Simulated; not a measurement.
Species: Rn+. Configuration: [Xe] 4f14 5d9.5 6s2 6p5.5 (fractional occupations, a model configuration). All-electron calculation, Dirac Kohn-Sham, PBE, spin-unpolarised, spherical densities, finite nucleus; open shells are shared between the two j in proportion to 2j + 1; Fermi nuclear charge, rms radius 5.6915 fm. Program: a radial shooting solver on a logarithmic mesh with Libxc functionals.

X-ray form factor f0, the Fourier transform of the density (f0(0) = 85):

sin(theta)/lambda (1/angstrom),f0 (electrons)
0.05,83.828
0.1,80.715
0.15,76.561
0.2,72.185
0.25,68.035
0.3,64.239
0.4,57.562
0.5,51.762
0.6,46.689
0.8,38.539
1,32.364
1.25,26.318
1.5,21.703
2,16.164

The run behind this took 0.19 s of wall time on one thread (processor not recorded).
